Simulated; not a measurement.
Input:

Input:
```yaml
crystal:
  periodic: [false, false, false]
  atoms:
    - {symbol: Hg, position_ang: [-0.01061755, -0.20315876, -0.26076736]}
    - {symbol: Br, position_ang: [-0.25589637, 2.37141681, -1.35770337]}
    - {symbol: Br, position_ang: [0.28016507, -1.90705393, 1.95374305]}
basis:
  gaussian:
    orbitals: def2-TZVPD
hamiltonian:
  xc: {name: r2SCAN0}
total_charge: -1
magnetization: {spin_polarized: true, initial_magnetization: 1}
output: {forces: true}
```

**Question.** Which total energy does the run end on?

**Answer.** -5301.93320 Eh (r2SCAN0/def2-TZVPD). The basis has 160 functions.

The spin state was set by rule; other spins were not relaxed.
